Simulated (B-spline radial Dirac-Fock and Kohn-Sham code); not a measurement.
Binding energies of Hs⁶⁶⁺

System: Hs⁶⁶⁺ in the configuration 1s2 2s2 2p6 3s2 3p6 3d10 4s2 4p6 4d6 (predicted ground configuration); nuclear rms radius 5.9666 fm (A = 269).

Input file task.json (cfg lists n, l and occupation; rrms is the nuclear radius in fm):

```json
{"items": [{
  "Z": 108,
  "q": 66,
  "cfg": [[1, 0, 2], [2, 0, 2], [2, 1, 6], [3, 0, 2], [3, 1, 6], [3, 2, 10], [4, 0, 2], [4, 1, 6], [4, 2, 6]],
  "A": 269,
  "rrms": 5.9666,
  "do": ["binding"]
}]}
```

Run with: `python xray_run.py task.json out`

These are calculated numbers from a radial finite-basis atomic code; the model is Dirac-Fock ΔSCF + Breit + QED. Correlation and solid-state effects are left out. Energies are counted from the vacuum level.

All terms are in eV, carry their sign (relaxation lowers the binding energy) and add up to the binding energy; ⟨r⟩ is the mean radius of the orbital in the initial state.

| subshell | −ε (Koopmans) | relaxation | Gaunt | retardation | QED | binding energy | ⟨r⟩ (bohr) |
| --- | --- | --- | --- | --- | --- | --- | --- |
| K | 178484.6 | -82.19 | -953.84 | 93.06 | -460.89 | 177080.7 | 0.011 |
| L1 | 39034.8 | -33.31 | -131.32 | 11.31 | -85.70 | 38795.8 | 0.043 |
| L2 | 37997.4 | -40.46 | -214.42 | 16.55 | -15.35 | 37743.8 | 0.034 |
| L3 | 29150.7 | -30.42 | -122.05 | 31.72 | -12.75 | 29017.2 | 0.047 |
| M1 | 13259.1 | -9.28 | -30.47 | 2.96 | -20.07 | 13202.2 | 0.113 |
| M2 | 12784.9 | -10.74 | -47.30 | 2.98 | -4.22 | 12725.6 | 0.105 |
| M3 | 10594.0 | -7.71 | -26.99 | 7.24 | -3.93 | 10562.6 | 0.126 |
| M4 | 9886.1 | -10.37 | -20.46 | 2.02 | 1.06 | 9858.4 | 0.108 |
| M5 | 9494.1 | -9.28 | -14.87 | 2.24 | 0.19 | 9472.4 | 0.114 |
| N1 | 6120.2 | -1.56 | -10.25 | 1.14 | -6.55 | 6103.0 | 0.230 |
| N2 | 5893.5 | -1.78 | -15.29 | 1.08 | -1.32 | 5876.2 | 0.224 |
| N3 | 5163.5 | -1.26 | -8.74 | 2.57 | -1.34 | 5154.8 | 0.256 |
| N4,5 | 4762.0 | -1.38 | -5.39 | 0.92 | 0.13 | 4756.3 | 0.251 |

For the deepest level, K (1s), the Breit terms make up -0.486 % of the binding energy, QED -0.260 % and orbital relaxation -0.046 %.

Spin-orbit splittings: 2p 8726.6 eV, 3p 2163.0 eV, 3d 386.0 eV, 4p 721.5 eV.

Going to the tabulated ground configuration of the next ion removes an electron from N4,5 (4d), computed at 4756.3 eV. NIST lists 4700 ± 40 eV as the ionisation energy of this species (theoretical), -56.27 eV from the computed value. Where a p, d or f shell is open in either ion the computed value averages over both j values and all terms, while the table refers to the lowest levels; that difference holds spin-orbit splitting (largest in heavy or highly charged ions), term energies where several electrons share open shells, and correlation, and it can reach 10 % or more.
